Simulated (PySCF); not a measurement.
## Th(79+): ionisation energy

Th(79+) [Ne] 3s1 (2S) → Th(80+) [Ne] (1S), as a difference of total energies. Computed with PySCF 2.14 in an uncontracted even-tempered set (16 s from 28 bohr⁻², ratio 2.5; 12 p from 37 bohr⁻², ratio 2.5; 4 d from 130 bohr⁻², ratio 2.7; 4 f from 200 bohr⁻², ratio 2.7), with scalar relativity by spin-free X2C-1e. Correlated levels: outer shells: 1s2 frozen; virtual orbitals above 40 to 60 times the deepest correlated orbital energy dropped. The calculations carry no spin-orbit coupling.

| method | ionisation energy (eV) |
| --- | --- |
| UHF | 11527.0 |
| MP2 (outer shells) | 11527.9 |
| SCS-MP2 (outer shells) | 11527.7 |
| CCSD (outer shells) | 11527.9 |
| CCSD(T) (outer shells) | 11527.9 |

Breit and QED terms and the two-electron picture change are absent.

For comparison: 11510 ± 140 eV (theoretical estimate listed by NIST; NIST Atomic Spectra Database, ionization energies).
